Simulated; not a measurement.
Reactions of CH₆BClOSi, SMILES `C[SiH2]B(O)Cl`.

Program: an electronic-structure code. Geometries: PBE0-D4/def2-TZVP. ΔE: electronic, gas phase. CCSD(T)/CBS adds triple-zeta CCSD(T) − MP2 to the extrapolated MP2 energy (def2 sets, frozen cores). This one scheme is used for every species, atoms too. DFT in def2-TZVPP. B3LYP here is the variant with VWN-RPA as its local correlation; programs differ in this. Open shells (•) are unrestricted, without spin–orbit coupling. Spin–orbit coupling would lower the free atoms: a little for B, C, Cl, O, Si. One conformer a species, not always the lowest.

```json
{"reaction": "`C[SiH2]B(O)Cl` + H–F → `C[SiH2]B(F)Cl` + H₂O", "ωB97X-V (kJ/mol)": "-7", "B3LYP-D4 (kJ/mol)": "-7", "ωB97M-V (kJ/mol)": "-6", "B2PLYP (kJ/mol)": "-7"}
{"reaction": "`C[SiH2]B(O)Cl` → `O[B]Cl`• + `C[SiH2]`•", "ωB97X-V (kJ/mol)": "379", "B3LYP-D4 (kJ/mol)": "356", "ωB97M-V (kJ/mol)": "380", "B2PLYP (kJ/mol)": "354"}
{"reaction": "`C[SiH2]B(O)Cl` + NH₃ → `NB(O)Cl` + `C[SiH3]`", "ωB97X-V (kJ/mol)": "-131", "B3LYP-D4 (kJ/mol)": "-132", "ωB97M-V (kJ/mol)": "-135", "B2PLYP (kJ/mol)": "-136"}
{"reaction": "`C[SiH2]B(O)Cl` + H₂ → `C[SiH2]BCl` + H₂O", "ωB97X-V (kJ/mol)": "121", "B3LYP-D4 (kJ/mol)": "124", "ωB97M-V (kJ/mol)": "124", "B2PLYP (kJ/mol)": "121"}
{"reaction": "`C[SiH2]B(O)Cl` → B• + C• + Cl• + 6 H• + O• + Si•", "ωB97X-V (kJ/mol)": "4036", "B3LYP-D4 (kJ/mol)": "4015", "ωB97M-V (kJ/mol)": "4039", "B2PLYP (kJ/mol)": "3976"}
{"reaction": "`C[SiH2]B(O)Cl` + `PS` → `C[SiH2]SP` + `OBCl`", "ωB97X-V (kJ/mol)": "-85", "B3LYP-D4 (kJ/mol)": "-87", "ωB97M-V (kJ/mol)": "-90", "B2PLYP (kJ/mol)": "-89"}
{"reaction": "`C[SiH2]B(O)Cl` + CH₃SH → `CSB(O)Cl` + `C[SiH3]`", "ωB97X-V (kJ/mol)": "-90", "B3LYP-D4 (kJ/mol)": "-91", "ωB97M-V (kJ/mol)": "-93", "B2PLYP (kJ/mol)": "-93"}
{"reaction": "`C[SiH2]B(O)Cl` + silanol → `OB(Cl)O[SiH3]` + `C[SiH3]`", "ωB97X-V (kJ/mol)": "-150", "B3LYP-D4 (kJ/mol)": "-153", "ωB97M-V (kJ/mol)": "-154", "B2PLYP (kJ/mol)": "-156"}
{"reaction": "`C[SiH2]B(O)Cl` + ethylene → `C=C[SiH2]B(O)Cl` + CH₄", "ωB97X-V (kJ/mol)": "-5", "B3LYP-D4 (kJ/mol)": "-9", "ωB97M-V (kJ/mol)": "-5", "B2PLYP (kJ/mol)": "-6"}
{"reaction": "`C[SiH2]B(O)Cl` + H₂ → `OB([SiH3])Cl` + CH₄", "ωB97X-V (kJ/mol)": "-34", "B3LYP-D4 (kJ/mol)": "-36", "ωB97M-V (kJ/mol)": "-32", "B2PLYP (kJ/mol)": "-39"}
```

Question: Give the CCSD(T)/CBS values in the same order. (Estimate.)

Answer: The calculation gave: -4, 375, -128, 116, 4019, -90, -91, -149, -6, -32 kJ/mol.

Largest T1 diagnostic: 0.015, for `O[B]Cl`•.

Wall-clock times of runs on species here (2 to 12 atoms): PBE0-D4/def2-TZVPP single point (22 runs), 0.05 to 4.8 s each; B3LYP-D4/def2-TZVPP single point (22 runs), 0.1 to 8 s each; wB97X-V/def2-TZVPP single point (22 runs), 0.15 to 12 s each; wB97M-V/def2-TZVPP single point (22 runs), 0.15 to 18 s each; PBE0-D4/def2-TZVP relaxation (22 runs), 0.15 to 92 s each; PBE0-D4/def2-TZVP vibrational analysis (18 runs), 0.15 s to 1.8 min each. They ran on 2 to 4 threads of various AMD EPYC, Arm Neoverse and Intel Xeon processors (where recorded). Some hosts were shared, so the times are rough. The program was a development build.
